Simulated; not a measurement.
H-ended Si nanodots with B on the central site: computed trends

3 gas-phase species were relaxed and their properties computed with PBE-D3(BJ)/def2-SVP. The same level gave the geometry.

Orbital energies are measured against the vacuum level. The electron affinity is E(N) − E(N + 1) at the parent's geometry.

A: BSi16H36 nanodot (central Si replaced) (53 atoms, charge 0, multiplicity 2)
B: BSi28H36 nanodot (central Si replaced) (65 atoms, charge 0, multiplicity 2)
C: BSi34H36 nanodot (central Si replaced) (71 atoms, charge 0, multiplicity 2)

```json
[
 {"species": "A", "highest occupied spin orbital (eV)": "-5.86", "vertical electron affinity (Delta-SCF) (eV)": "3.75", "dipole moment (D)": "1.40"},
 {"species": "B", "highest occupied spin orbital (eV)": "-5.81", "vertical electron affinity (Delta-SCF) (eV)": "4.10", "dipole moment (D)": "0.19"},
 {"species": "C", "highest occupied spin orbital (eV)": "-5.73", "vertical electron affinity (Delta-SCF) (eV)": "4.11", "dipole moment (D)": "0.08"}
]
```

The highest occupied spin orbital runs from -5.86 eV (A) to -5.73 eV (C), a spread of 0.13 eV. The vertical electron affinity (Delta-SCF) runs from 3.75 eV (A) to 4.11 eV (C), a spread of 0.36 eV. The dipole moment runs from 0.08 D (C) to 1.40 D (A), a spread of 1.32 D.

Limits: lone species in the gas phase, one start for each with no search for lower structures at the DFT level, no frequency check at the DFT level, no zero-point, thermal or spin–orbit terms unless named. Members left out of the table because their bonds changed, their electronic state was unstable or doubtful, or their runs didn't finish: 2.

Codes: unnamed code.
